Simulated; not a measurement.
The numbers below are computed, except where a source is named.
The platinum ion Pt2+, configuration [Kr] 4d10 4f14 5s1 5p6 5d8 6d1 (not the ground configuration).

Code: a radial shooting solver on a logarithmic mesh with Libxc functionals. Model: Dirac Kohn-Sham, exchange-only LDA, spin-unpolarised, spherical densities, finite nucleus; open shells fill j = l - 1/2 first; Fermi nuclear charge, rms radius 5.427 fm.

Energy parts (eV):
total: -501209.63
kinetic: 573078.09
electron-nucleus: -1258119.09
Hartree: 193011.93
exchange: -9180.56

Orbitals (lengths in bohr, moments of r in powers of bohr):
[
 {"orbital": "1s1/2", "occ.": "2", "eigenvalue (eV)": "-78240.26", "<r^4>": "4.534e-07", "<1/r>": "93.82"},
 {"orbital": "2s1/2", "occ.": "2", "eigenvalue (eV)": "-13762.20", "<r^4>": "0.00006636", "<1/r>": "23.02"},
 {"orbital": "2p1/2", "occ.": "2", "eigenvalue (eV)": "-13199.95", "<r^4>": "0.00003949", "<1/r>": "22.99"},
 {"orbital": "2p3/2", "occ.": "4", "eigenvalue (eV)": "-11472.95", "<r^4>": "0.00006038", "<1/r>": "18.86"},
 {"orbital": "3s1/2", "occ.": "2", "eigenvalue (eV)": "-3255.883", "<r^4>": "0.002423", "<1/r>": "8.448"},
 {"orbital": "3p1/2", "occ.": "2", "eigenvalue (eV)": "-3001.883", "<r^4>": "0.002115", "<1/r>": "8.368"},
 {"orbital": "3p3/2", "occ.": "4", "eigenvalue (eV)": "-2622.365", "<r^4>": "0.002893", "<1/r>": "7.291"},
 {"orbital": "3d3/2", "occ.": "4", "eigenvalue (eV)": "-2196.162", "<r^4>": "0.001927", "<1/r>": "7.191"},
 {"orbital": "3d5/2", "occ.": "6", "eigenvalue (eV)": "-2114.286", "<r^4>": "0.002118", "<1/r>": "6.943"},
 {"orbital": "4s1/2", "occ.": "2", "eigenvalue (eV)": "-723.4821", "<r^4>": "0.05501", "<1/r>": "3.573"},
 {"orbital": "4p1/2", "occ.": "2", "eigenvalue (eV)": "-615.5682", "<r^4>": "0.05890", "<1/r>": "3.466"},
 {"orbital": "4p3/2", "occ.": "4", "eigenvalue (eV)": "-524.9282", "<r^4>": "0.08017", "<1/r>": "3.089"},
 {"orbital": "4d3/2", "occ.": "4", "eigenvalue (eV)": "-347.3790", "<r^4>": "0.09703", "<1/r>": "2.886"},
 {"orbital": "4d5/2", "occ.": "6", "eigenvalue (eV)": "-330.5134", "<r^4>": "0.1066", "<1/r>": "2.798"},
 {"orbital": "4f5/2", "occ.": "6", "eigenvalue (eV)": "-103.3399", "<r^4>": "0.2083", "<1/r>": "2.413"},
 {"orbital": "4f7/2", "occ.": "8", "eigenvalue (eV)": "-99.8691", "<r^4>": "0.2208", "<1/r>": "2.378"},
 {"orbital": "5s1/2", "occ.": "1", "eigenvalue (eV)": "-131.5303", "<r^4>": "1.453", "<1/r>": "1.450"},
 {"orbital": "5p1/2", "occ.": "2", "eigenvalue (eV)": "-96.5003", "<r^4>": "2.059", "<1/r>": "1.327"},
 {"orbital": "5p3/2", "occ.": "4", "eigenvalue (eV)": "-80.8287", "<r^4>": "2.944", "<1/r>": "1.192"},
 {"orbital": "5d3/2", "occ.": "4", "eigenvalue (eV)": "-33.3515", "<r^4>": "10.11", "<1/r>": "0.9009"},
 {"orbital": "5d5/2", "occ.": "4", "eigenvalue (eV)": "-31.6383", "<r^4>": "11.51", "<1/r>": "0.8702"},
 {"orbital": "6d3/2", "occ.": "1", "eigenvalue (eV)": "-8.6868", "<r^4>": "825.9", "<1/r>": "0.2737"},
 {"orbital": "6d5/2", "occ.": "0", "eigenvalue (eV)": "-8.5281", "<r^4>": "885.4", "<1/r>": "0.2689"}
]

The highest occupied level is 6d3/2 at -8.687 eV. Summed over all electrons, <r^2> = 62.24 bohr^2, which gives a Langevin (diamagnetic) susceptibility term of -49.3 x 10^-6 cm^3/mol.

Time and hardware: the calculation behind this took 0.16 s of wall time on one thread (processor not recorded).
